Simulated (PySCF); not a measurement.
A species of formula C4H13NOSi2 has this rotational fingerprint, computed with PBE0/pcSseg-1 in PySCF (dipole) on a GFN2-xTB geometry, gas phase:

| Quantity | Value |
| --- | --- |
| Rotational constants | A = 2670, B = 589.8, C = 560.9 MHz |
| Dipole components | \|μa\| = 0.58 D, \|μb\| = 0.55 D, \|μc\| = 0.40 D |
| Inertial defect | -145.14 u·Å² |
| κ | -0.97 |

**Question.** Which candidate fits, each taken in the one conformer that was computed?
A. `[CH3:1][NH:2][SiH2:3][C:4](=[O:5])[CH2:6][CH2:7][SiH3:8]` with C1–N2–Si3–C4 176°, N2–Si3–C4–O5 -13°, Si3–C4–C6–C7 161°, C4–C6–C7–Si8 41°
B. `[CH3:1][NH:2][Si@H:3]1[CH2:4][Si@H:5]([O:6][CH3:7])[CH2:8]1` with C1–N2–Si3–C4 73°, C4–Si5–O6–C7 -170°
C. `[CH2:1]=[N:2][CH2:3][O:4][CH2:5][Si@@H:6]([CH3:7])[SiH3:8]` with C1–N2–C3–O4 12°, N2–C3–O4–C5 80°, C3–O4–C5–Si6 -179°, O4–C5–Si6–C7 61°
D. `[CH3:1][N:2]([CH:3]=[O:4])[CH2:5][CH:6]([SiH3:7])[SiH3:8]` with C1–N2–C3–O4 176°, C1–N2–C5–C6 -80°, N2–C5–C6–Si7 175°

**Answer.** C. It is C=NCOC[Si@@H](C)[SiH3], a near-prolate asymmetric top, point group C1. The candidates at the same level (rigid rotor, commonest isotopes):

```csv
SMILES,A (MHz),B (MHz),C (MHz),μa (D),μb (D),μc (D),Δ (u·Å²),point group,rotor
CN[SiH2]C(=O)CC[SiH3],3430,616.0,537.7,2.53,1.98,0.12,-27.77,C1,near-prolate asymmetric top
CN(C=O)CC([SiH3])[SiH3],1902,917.1,763.0,0.33,3.45,2.18,-154.39,C1,asymmetric top
CN[Si@H]1C[Si@H](OC)C1,4327,663.9,634.6,0.43,1.23,0.27,-81.70,C1,near-prolate asymmetric top
C=NCOC[Si@@H](C)[SiH3],2670,589.8,560.9,0.58,0.55,0.40,-145.14,C1,near-prolate asymmetric top
```

`CN[Si@H]1C[Si@H](OC)C1` has A 62 % too high; `CN[SiH2]C(=O)CC[SiH3]` has A 28 % too high; `CN(C=O)CC([SiH3])[SiH3]` has B 56 % too high. No structure here is proved a minimum.

Timing: 4 timed runs behind this (PBE0/pcSseg-1 NMR shielding; inputs of 21 atoms) took 70 s to 2.7 min of wall time each, on one thread of Arm Neoverse N1 or Intel Xeon at 2.5 GHz (where recorded). Some hosts were shared with other jobs, which can slow a run.
